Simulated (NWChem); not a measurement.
# C₂H₄O₃Si; SMILES O1[SiH2]OC1C=O

```xyz
10

O      0.0284     2.7421     0.0000
C      0.4185     1.6004     0.0000
C     -0.5158     0.3932     0.0000
O     -0.2089    -0.4690    -1.1119
Si     0.2012    -1.6764     0.0000
O     -0.2089    -0.4690     1.1119
H      1.4980     1.3326     0.0000
H     -1.5648     0.7066     0.0000
H     -0.6751    -2.8732     0.0000
H      1.6253    -2.0913     0.0000
```
Atoms are numbered in this order, from 1.

Results from NWChem. Medium grid unless said otherwise, to which SCAN and Minnesota functionals are sensitive. All runs use the structure optimised with B3LYP/6-31G* (spherical d).

Question: Order these by “orbital gap (eV)”, lowest first: M06-2X/def2-SVP; B3LYP/def2-SVP; BLYP/def2-SVP; Hartree-Fock/def2-SVP.

Answer: BLYP/def2-SVP (3.32), B3LYP/def2-SVP (5.51), M06-2X/def2-SVP (8.61), Hartree-Fock/def2-SVP (14.08)
